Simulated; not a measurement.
A set of 12 reactions (substitution), with CCSD(T)/CBS values in kJ/mol:

```tsv
reaction	ΔE
`CCCCOC(=O)CCCl` + `CCCO` → `CCCOC(=O)CCCl` + `CCCCO`	-0.5
`CBC(C)=O` + `N=CS` → `C/N=C/S` + `BC(C)=O`	69.8
`COB(F)F` + `O[SiH2]S` → `CO[SiH2]S` + `OB(F)F`	8.0
`O=C/C=[CH]/[AlH2]` + `O[SiH2]F` → `O=CO[SiH2]F` + `C=[CH][AlH2]`	-12.6
`NCC([SiH3])S` + `CBS` → `CBSCN` + `[SiH3]CS`	7.6
`CC(C)C=O` + `BS` → `BSC=O` + `CCC`	2.1
`BC(=O)O` + H₂Se → `O=C(O)[SeH]` + BH₃	33.7
`[AlH2][CH2][CH2][GeH3]` + H–F → `F[CH2][GeH3]` + `[CH3][AlH2]`	55.1
`CC(C)C=O` + `[NH2][InH][OH]` → `CC(C)[O][InH][NH2]` + `C=O`	70.8
`FC1CCO1` + HI → `IC1CCO1` + H–F	-13.2
`NCC1CC1` + `FCS` → `NCSCF` + `C1CC1`	15.8
`O=[CH][AlH][OH]` + H₂Se → `O=C[SeH]` + `[OH][AlH2]`	-14.3
```

Isolated molecules relaxed with PBE0-D4/def2-TZVP; ΔE leaves out vibrations. CBS: MP2 limit from def2 TZ/QZ plus the TZ coupled-cluster correction, frozen cores. This one scheme is used for every species. Double bonds are as drawn, so ΔE can hold a change between cis and trans. Functionals use def2-TZVPP. B3LYP here is the variant with VWN-RPA as its local correlation; programs differ in this. Elements past krypton have def2 core potentials. For Ge, I, In, Se outer-core shells are correlated without core-valence functions, which leaves a few kJ/mol of doubt a bond. Scalar relativity is left out up to krypton. One conformer a species, not always the lowest. Close contacts that the SMILES don't draw, and that count in the energies: O···B 1.75 Å in `BC(C)=O`.

Task: Give the mean, mean absolute and largest difference (level minus CCSD(T)/CBS, kJ/mol) for: PBE-D4, r2SCAN-D4, PBE0-D4, B3LYP-D4, ωB97X-V, ωB97M-V, PBE, r2SCAN, PBE0, SCS-MP2/def2-TZVPP, HF/def2-QZVPP, MP2/def2-QZVPP, HF/CBS(def2), CCSD/CBS(def2). (An estimate is asked.)

Result: Computed: 
| level | mean | mean absolute | largest |
| --- | --- | --- | --- |
| PBE-D4 | -4.8 | 6.8 | -17.6 |
| r2SCAN-D4 | -3.8 | 6.9 | -18.4 |
| PBE0-D4 | -1.9 | 4.8 | 12.0 |
| B3LYP-D4 | -3.1 | 5.7 | -19.0 |
| ωB97X-V | -0.5 | 5.2 | 25.9 |
| ωB97M-V | 0.0 | 4.3 | 21.4 |
| PBE | -5.2 | 8.9 | -21.4 |
| r2SCAN | -4.0 | 7.5 | -20.4 |
| PBE0 | -2.2 | 6.7 | 17.9 |
| SCS-MP2/def2-TZVPP | -1.5 | 2.8 | -8.5 |
| HF/def2-QZVPP | 1.4 | 11.3 | 43.9 |
| MP2/def2-QZVPP | -1.5 | 4.5 | -12.6 |
| HF/CBS(def2) | 1.4 | 11.3 | 43.8 |
| CCSD/CBS(def2) | 1.4 | 2.2 | 6.9 |

The largest T1 diagnostic in the set is 0.019, for `BC(=O)O` (customary mark 0.02).

CCSD(T)/CBS is a level of theory with its own doubt, and the functionals carry their triple-zeta basis error, so these figures describe this set and don't rank the functionals.

Wall-clock times of runs on species here (2 to 23 atoms): PBE-D4/def2-TZVPP single point (45 runs), 0.2 to 9.1 s each on 2 to 4 threads, plus one NVIDIA H100 GPU for 3 of the runs; B97M-V/def2-TZVPP single point (37 runs), 0.45 to 12 s each on 2 to 4 threads, plus one NVIDIA H100 GPU for 2 of the runs; wB97M-V/def2-TZVPP single point (45 runs), 0.55 to 17 s each on 2 to 4 threads, plus one NVIDIA H100 GPU for 3 of the runs; PBE0-D4/def2-TZVP vibrational analysis (36 runs), 1.2 s to 4.2 min each on 2 to 4 threads, plus one NVIDIA H100 GPU for 2 of the runs. They ran on various AMD EPYC, Arm Neoverse and Intel Xeon processors (where recorded). Some hosts and some GPUs were shared, and the program was a development build.
